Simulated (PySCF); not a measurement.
Ionisation energy of Es⁸⁷⁺ by level of theory

Es⁸⁷⁺ [Ne] 3s2 (1S) → Es⁸⁸⁺ [Ne] 3s1 (2S), as a difference of total energies. All numbers are calculated (PySCF 2.14, scalar relativity by spin-free X2C-1e, in an uncontracted even-tempered set (16 s from 35 bohr⁻², ratio 2.5; 13 p from 45 bohr⁻², ratio 2.5; 4 d from 160 bohr⁻², ratio 2.7; 4 f from 240 bohr⁻², ratio 2.7)). Correlated levels: outer shells: 1s2 frozen; virtual orbitals above 40 to 60 times the deepest correlated orbital energy dropped. The calculations carry no spin-orbit coupling.

```csv
method,ionisation energy (eV)
UHF,14478.9
MP2 (outer shells),14481.9
SCS-MP2 (outer shells),14482.2
CCSD (outer shells),14482.0
CCSD(T) (outer shells),14482.0
```

Problem. How much does correlation contribute at CCSD(T) (outer shells)?

Solution. 14482.0 − (14478.9) = 3.1 eV, measured against UHF.

Breit and QED terms and the two-electron picture change are absent.

For comparison: 14460 ± 250 eV (theoretical estimate listed by NIST; NIST Atomic Spectra Database, ionization energies).
